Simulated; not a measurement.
Reaction (ligand exchange at the Al–C bond): `C#CC#[C][AlH2]` + `C[SiH2]BN` → `C[SiH2]B[NH][AlH2]` + `C#CC#C`

Gas-phase electronic energies from the program, PBE0-D4/def2-TZVP geometries. CBS: MP2 limit from def2 TZ/QZ plus the TZ coupled-cluster correction, frozen cores. This one scheme is used for every species. Functionals use def2-TZVPP. B3LYP here is the variant with VWN-RPA as its local correlation; programs differ in this. One conformer a species, not always the lowest.

Is it downhill or uphill in electronic energy at CCSD(T)/CBS, and by how much? (An estimate is asked.)

Computed: Nearly level: ΔE = -2.2 kJ/mol.

What do these levels give: r2SCAN-D4, PBE0-D4, B3LYP-D4, ωB97M-V, B2PLYP, HF/def2-TZVPP, MP2/def2-TZVPP, HF/def2-QZVPP, MP2/def2-QZVPP, SCS-MP2/def2-QZVPP, HF/CBS(def2), MP2/CBS(def2)? (Best estimate.)

Computed: r2SCAN-D4 4.6, PBE0-D4 2.6, B3LYP-D4 -0.5, ωB97M-V -2.5, B2PLYP 3.4, HF/def2-TZVPP 3.5, MP2/def2-TZVPP 0.2, HF/def2-QZVPP 2.8, MP2/def2-QZVPP -0.8, SCS-MP2/def2-QZVPP -0.5, HF/CBS(def2) 2.7, MP2/CBS(def2) -1.1 kJ/mol.

Largest T1 diagnostic among the species: 0.014.

In def2-TZVPP, CCSD(T) changes the Hartree–Fock value by −4.4 kJ/mol (the triples alone add +0.7 kJ/mol) and MP2 changes it by −3.3 kJ/mol. The D4 term adds −6.8 kJ/mol with B3LYP and −3.9 kJ/mol with PBE0; it sums over pairs of atoms, weighted by their polarisabilities, and B3LYP, whose exchange is more repulsive, gets the larger term.

Wall times of runs on species here (6 to 14 atoms): PBE0-D4/def2-TZVPP single point (4 runs), 0.85 to 4.7 s each; B97M-V/def2-TZVPP single point (3 runs), 2.7 to 18 s each; MP2/def2-QZVPP single point (3 runs), 31 to 35 s each; CCSD(T)/def2-TZVPP single point (4 runs), 9 s to 13 min each. They ran on 2 to 4 threads of various Arm Neoverse processors. The hosts were shared, and the program was a development build.
